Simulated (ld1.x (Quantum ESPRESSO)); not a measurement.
**Scattering properties, TM potential for einsteinium (Es)**

ld1.x (Quantum ESPRESSO) 7.5 input, shortened:

```
&input
   title='Es', zed=99., rel=2, dft='PBE', iswitch=3,
   config='[Rn] 5f11 6d0 7s2 7p0', rel_dist='average'
 /
 &inputp
   pseudotype=2, tm=.true., lloc=1,
   nlcc=.true., new_core_ps=.true., rcore=1.35
 /
4
6S  1  0   2.00   0.00  1.95  1.95  0.0
6D  3  2   0.00   0.00  3.55  3.55  0.0
5F  4  3  11.00   0.00  1.50  1.50  0.0
6P  2  1   6.00   0.00  1.45  1.45  0.0
 &test
   configts(1)='5f11 6s2 6p6 6d0 7s2 7p0'
 /
```

Open shells are filled in proportion to 2j + 1 (rel_dist='average').

Occupied shells without a wave of their own: 7s. They enter only through the test configuration that unscreens the potential, and ld1.x also counts them in the model core charge.

The phase is arctan(r·u′/u) with u = r·R(r), unwrapped; energies in Ry, scanned from -6 to 5 Ry. A pole is an energy at which the radial function vanishes at the test radius. The pseudo phase is shifted by a multiple of π to meet the all-electron one at the reference energy, and phase errors are pseudo minus all-electron; the curves can meet again beyond the range given. Levels narrower than the energy grid can be missing from the lists of poles. n/a: not evaluated, since a narrow level or a reset projector energy made the automatic matching unsafe.

| channel | radius (bohr) | reference energy (Ry) | poles, all-electron | poles, pseudo | unbroken range about the reference energy with phases within 0.05 rad | phase error 1 Ry above the reference energy (rad) |
| --- | --- | --- | --- | --- | --- | --- |
| s | 3.85 | -4.25 | 0.50, 4.63 | 0.39, 4.01 | below -0.6 | -0.000 |
| p1/2 | 3.85 | -2.59 | 1.18 | -1.82, 1.52 | n/a | n/a |
| p3/2 | 3.85 | -1.58 | -1.55, 1.74 | -1.82, 1.52 | not even at the reference energy | -0.034 |
| d3/2 | 3.85 | -0.07 | 0.28, 3.26 | 0.28, 3.27 | the whole range | +0.002 |
| d5/2 | 3.85 | -0.04 | 0.38, 3.42 | 0.38, 3.38 | below 4.9 | -0.001 |
| f5/2 | 3.85 | -0.40 | -0.38, 2.23 | -0.38, 2.27 | below 3.3 | +0.004 |
| f7/2 | 3.85 | -0.27 | -0.25, 2.27 | -0.25, 2.31 | below 3.4 | +0.006 |

A Bessel basis up to 400 Ry misses an occupied level by 1.11 Ry, so cutoffs and ghosts were not judged. The potential misses its own reference levels by up to 10.1 eV, so it is not fit for use. ld1.x takes every shell without a wave as core, so the model core holds the 7s electrons as well and exchange and correlation see them twice. This cancels in the reference configuration, but the file is broken for other ones, and its errors say nothing about a proper core correction.

Phases in the f5/2 channel:

```json
{"E (Ry)": "-6.00", "all-electron": "1.468", "pseudo": "1.468"}
{"E (Ry)": "-5.48", "all-electron": "1.464", "pseudo": "1.464"}
{"E (Ry)": "-4.96", "all-electron": "1.459", "pseudo": "1.459"}
{"E (Ry)": "-4.44", "all-electron": "1.453", "pseudo": "1.453"}
{"E (Ry)": "-3.92", "all-electron": "1.446", "pseudo": "1.446"}
{"E (Ry)": "-3.40", "all-electron": "1.438", "pseudo": "1.438"}
{"E (Ry)": "-2.88", "all-electron": "1.428", "pseudo": "1.428"}
{"E (Ry)": "-2.36", "all-electron": "1.416", "pseudo": "1.416"}
{"E (Ry)": "-1.84", "all-electron": "1.399", "pseudo": "1.399"}
{"E (Ry)": "-1.32", "all-electron": "1.376", "pseudo": "1.376"}
{"E (Ry)": "-0.80", "all-electron": "1.337", "pseudo": "1.337"}
{"E (Ry)": "-0.28", "all-electron": "-1.815", "pseudo": "-1.815"}
{"E (Ry)": "0.24", "all-electron": "-1.964", "pseudo": "-1.963"}
{"E (Ry)": "0.76", "all-electron": "-2.446", "pseudo": "-2.437"}
{"E (Ry)": "1.28", "all-electron": "-4.185", "pseudo": "-4.168"}
{"E (Ry)": "1.80", "all-electron": "-4.597", "pseudo": "-4.589"}
{"E (Ry)": "2.32", "all-electron": "-4.730", "pseudo": "-4.722"}
{"E (Ry)": "2.84", "all-electron": "-4.833", "pseudo": "-4.818"}
{"E (Ry)": "3.36", "all-electron": "-5.021", "pseudo": "-4.969"}
{"E (Ry)": "3.88", "all-electron": "-6.432", "pseudo": "-5.771"}
{"E (Ry)": "4.40", "all-electron": "-7.592", "pseudo": "-7.494"}
{"E (Ry)": "4.92", "all-electron": "-7.748", "pseudo": "-7.714"}
```

Timing: the run behind this needed 2.8 s on one thread (processor not recorded).
